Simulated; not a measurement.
Consider the ligand exchange at the Si–C bond: `SC[SiH2][SbH2]` + HCl → `Cl[SiH2][SbH2]` + CH₃SH.

Gas-phase electronic energies from the program, PBE0-D4/def2-TZVP geometries. CCSD(T)/CBS is the MP2 limit (def2-TZVPP, def2-QZVPP) plus CCSD(T) − MP2 in def2-TZVPP, frozen cores. This one scheme is used for every species. Elements past krypton have def2 core potentials. For Sb outer-core shells are correlated without core-valence functions, which leaves a few kJ/mol of doubt a bond. Each species was taken in one conformer, which may not be the lowest.

```tsv
species	CCSD(T)/CBS(def2) energy (Eh)
`SC[SiH2][SbH2]`	-969.12659
HCl	-460.38127
`Cl[SiH2][SbH2]`	-991.31414
CH₃SH	-438.22835
```

(1) Work out ΔE.

Largest T1 diagnostic among the species: 0.013.

## Answers

(1) ΔE = (-991.31414) + (-438.22835) − (-969.12659) − (-460.38127) = -0.03463 Eh = -0.94 eV.

In def2-TZVPP, CCSD(T) changes the Hartree–Fock value by +0.25 eV (the triples alone add +0.03 eV) and MP2 changes it by +0.22 eV. The D4 term adds +0.07 eV with B3LYP and +0.04 eV with PBE0; it sums over pairs of atoms, weighted by their polarisabilities, and B3LYP, whose exchange is more repulsive, gets the larger term.

B3LYP here is the variant with VWN-RPA as its local correlation; programs differ in this.

Wall times of runs on species here (2 to 11 atoms): PBE0-D4/def2-TZVPP single point (4 runs), 0.2 to 4.1 s each; CCSD(T)/def2-TZVPP single point (4 runs), 0.25 s to 4.2 min each. They ran on 2 to 4 threads of Arm Neoverse V1 or Intel Xeon 6975P-C (where recorded). Some hosts were shared with other jobs. The program was a development build.
